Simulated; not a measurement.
Question: These are the eigenvalues of the occupied orbitals of an atom or ion with whole-number occupations (Ry). Calculated with a radial shooting solver on a logarithmic mesh with Libxc functionals: Dirac Kohn-Sham, PBE, spin-unpolarised, spherical densities, finite nucleus; Fermi nuclear charge, rms radius of each element as measured or else 0.836 A^(1/3) + 0.57 fm.

1s1/2: -11839.81
2s1/2: -2333.494
2p1/2: -2265.848
2p3/2: -1709.346
3s1/2: -613.7398
3p1/2: -581.5081
3p3/2: -448.9621
3d3/2: -398.4252
3d5/2: -374.0293
4s1/2: -168.9163
4p1/2: -153.5552
4p3/2: -116.7976
4d3/2: -92.71675
4d5/2: -86.40266
4f5/2: -54.68898
4f7/2: -52.88596
5s1/2: -41.16357
5p1/2: -34.59026
5p3/2: -24.66094
5d3/2: -15.06430
5d5/2: -13.61700
6s1/2: -7.02171
6p1/2: -4.91115
6p3/2: -3.18968
5f5/2: -2.76974
5f7/2: -2.52163
7s1/2: -1.03667
6d3/2: -0.95917

Which element is it, and in what charge state? The configuration may be excited. Open shells, if any, fill j = l - 1/2 first.

Answer: Z = 105, dubnium, charge +1: Db+ in [Hg] 5f14 6p4 6d4 7s2. The list shows which subshells hold electrons but not how many an open one holds; the 1s level, -5919.9 hartree, gives Z - s = 108.8 by -(Z - s)^2/2, which with screening and relativity narrows Z to a few neighbours, and the depths of the outer levels then fix element, charge and occupations together.

Run time: the run behind this took 0.16 s of wall time on one thread (processor not recorded).
